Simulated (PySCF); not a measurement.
C2H3O (SMILES [CH2-]C=O), charge -1, singlet, geometry from GFN2-xTB. Base run: DF-CAMB3LYP/aug-cc-pVDZ in PySCF.

Input for PySCF:
```python
from pyscf import gto, scf, dft
import numpy

mol = gto.Mole()
mol.atom = '''
    O     1.14119970    0.27275617   -0.37828883
    C     0.01399973    0.30902939    0.19007090
    H    -0.19132679    1.20747699    0.86167798
    C    -1.01879722   -0.56413534    0.13347947
    H    -1.93523585   -0.39299447    0.68579554
    H    -0.97425000   -1.46589618   -0.46246509
'''
mol.basis = 'aug-cc-pvdz'
mol.charge = -1
mol.verbose = 4
mol.build()
print('smallest overlap eigenvalue', numpy.linalg.eigvalsh(mol.intor('int1e_ovlp'))[0])

mf = dft.RKS(mol)
mf.xc = 'camb3lyp'
mf = mf.density_fit(auxbasis='def2-universal-jkfit')
mf.kernel()
mf.analyze()
```

Each row names what was changed in the base input (with any setting that the change needs). The remove_linear_dep_ rows call `scf.addons.remove_linear_dep_(mf, threshold=t, lindep=t)`, with both arguments set to the value given.

```json
[
 {"change": "base", "ΔE vs base (mEh)": "0.000", "basis functions": "96", "orbitals kept": "96", "SCF cycles": "12", "outcome": "converged"},
 {"change": "cart = on", "ΔE vs base (mEh)": "-2.489", "basis functions": "102", "orbitals kept": "102", "SCF cycles": "12", "outcome": "converged"},
 {"change": "remove_linear_dep_ threshold = 1e-6", "ΔE vs base (mEh)": "0.000", "basis functions": "96", "orbitals kept": "96", "SCF cycles": "12", "outcome": "converged"},
 {"change": "uncontracted = on (with mol.basis = 'unc-aug-cc-pvdz')", "ΔE vs base (mEh)": "-10.566", "basis functions": "138", "orbitals kept": "138", "SCF cycles": "12", "outcome": "converged"},
 {"change": "remove_linear_dep_ threshold = 1e-2", "ΔE vs base (mEh)": "-", "basis functions": "96", "orbitals kept": "-", "SCF cycles": "50", "outcome": "not converged"},
 {"change": "remove_linear_dep_ threshold = 1e-8", "ΔE vs base (mEh)": "0.000", "basis functions": "96", "orbitals kept": "96", "SCF cycles": "12", "outcome": "converged"},
 {"change": "remove_linear_dep_ threshold = 1e-5", "ΔE vs base (mEh)": "0.000", "basis functions": "96", "orbitals kept": "96", "SCF cycles": "12", "outcome": "converged"},
 {"change": "remove_linear_dep_ threshold = 1e-4", "ΔE vs base (mEh)": "-", "basis functions": "96", "orbitals kept": "-", "SCF cycles": "50", "outcome": "not converged"},
 {"change": "remove_linear_dep_ threshold = 1e-3", "ΔE vs base (mEh)": "-", "basis functions": "96", "orbitals kept": "-", "SCF cycles": "50", "outcome": "not converged"}
]
```
